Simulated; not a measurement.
Consider the substitution at a C–Ge bond: `C#[C][GeH2][GaH2]` + `SS` → `C#CSS` + `[GaH2][GeH3]`.

Isolated molecules relaxed with PBE0-D4/def2-TZVP; ΔE leaves out vibrations. CBS: MP2 limit from def2 TZ/QZ plus the TZ coupled-cluster correction, frozen cores. This one scheme is used for every species. Functionals use def2-TZVPP. For Ga, Ge outer-core shells are correlated without core-valence functions, which leaves a few kJ/mol of doubt a bond. Scalar relativity is left out up to krypton. Each species was taken in one conformer, which may not be the lowest.

```csv
level,ΔE (kJ/mol)
LDA (SPW92),23.4
r2SCAN0-D4,42.4
CCSD/def2-TZVPP,58.3
SCS-MP2/def2-QZVPP,54.5
```

Task: What does CCSD(T)/CBS give? (Estimate.)

Result: The calculation gave: +53.3 kJ/mol. The listed levels differ from it by -29.9, -10.9, 5.0, 1.2 kJ/mol.

Largest T1 diagnostic among the species: 0.014.

Leaving LDA and LC-ωPBE aside and taking each functional with its dispersion term where it has one, the values, not all of them listed here, spread over 18.4 kJ/mol, from revPBE-D4 to BHLYP-D4. LDA lies −7.8 kJ/mol from PBE without D4. From r2SCAN to r2SCAN0 (25 % exact exchange), in def2-TZVPP and without D4, ΔE moves by +5.4 kJ/mol. At CCSD(T), def2-SVP lies −7.1 kJ/mol from the extrapolated value and def2-TZVPP +1.9 kJ/mol.

CCSD(T)/CBS has its own doubt, a few kJ/mol and more with outer-core shells, so smaller differences from it don't rank the levels.

Wall-clock times of runs on species here (4 to 9 atoms): revPBE-D4/def2-TZVPP single point (4 runs), 0.55 to 2.9 s each; CCSD(T)/def2-SVP single point (4 runs), 0.2 to 7 s each; MP2/def2-QZVPP single point (3 runs), 6 to 19 s each; PBE0-D4/def2-TZVP vibrational analysis (4 runs), 11 s to 2 min each. They ran on 2 to 4 threads of Arm Neoverse N1 or Arm Neoverse V2 (where recorded). Some hosts were shared, so the times are rough. The program was a development build.
